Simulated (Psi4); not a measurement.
Someone meant to run PBE0/STO-3G (Psi4) on BeCl2, singlet, geometry from GFN2-xTB (such geometries of metal compounds can be far from the true shape).

The Psi4 input:
```
memory 2 GB

molecule mol {
0 1
Be    0.00000000    0.00000000    0.00000000
Be    0.00000000    0.00000000    0.00000000
Cl    0.00000000    0.00000000    1.76296633
Cl   -0.00000000   -0.00000000   -1.76296633
}

set basis sto-3g
set reference rks

energy('pbe0')
print_variables()
```

It wrote (shortened):

```
Traceback (most recent call last):
  File "psi4", line 375, in <module>
  File "<string>", line 15, in <module>
  File "site-packages/psi4/driver/molutil.py", line 285, in geometry
  File "site-packages/qcelemental/molparse/from_string.py", line 277, in from_string
  File "site-packages/qcelemental/molparse/from_arrays.py", line 97, in from_input_arrays
  File "site-packages/qcelemental/molparse/from_arrays.py", line 352, in from_arrays
  File "site-packages/qcelemental/molparse/from_arrays.py", line 612, in validate_and_fill_geometry

qcelemental.exceptions.ValidationError: Following atoms are too close: [(0, np.int64(1), np.float64(0.0))]

Printing out the relevant lines from the Psithon --> Python processed input file:
    from psi4.driver.wrapper_database import database, db, DB_RGT, DB_RXN
    from psi4.driver.wrapper_autofrag import auto_fragments
    psi4_io = core.IOManager.shared_object()
    core.set_memory_bytes(2000000000)

--> mol = geometry("""
    0 1
    Be    0.00000000    0.00000000    0.00000000
    Be    0.00000000    0.00000000    0.00000000
    Cl    0.00000000    0.00000000    1.76296633
    Cl   -0.00000000   -0.00000000   -1.76296633

!---------------------------------------------------------------------!
!                                                                     !
!  Following atoms are too close: [(0, np.int64(1), np.float64(0.0))] !
!                                                                     !
!---------------------------------------------------------------------!
```

**Question.** Why isn't this the intended calculation, and what should change?

**Answer.** The line of atom 1 was pasted twice. The program stops before any SCF cycle: `qcelemental.exceptions.ValidationError: Following atoms are too close: [(0, np.int64(1), np.float64(0.0))]`. Mend: delete the second copy.
```diff
 0 1
-Be    0.00000000    0.00000000    0.00000000
-Be    0.00000000    0.00000000    0.00000000
-Cl    0.00000000    0.00000000    1.76296633
-Cl   -0.00000000   -0.00000000   -1.76296633
+  Be    0.000000    0.000000    0.000000
+  Cl    0.000000    0.000000    1.762966
+  Cl   -0.000000   -0.000000   -1.762966
 }
```
The mended run converges to -924.80346 Eh.
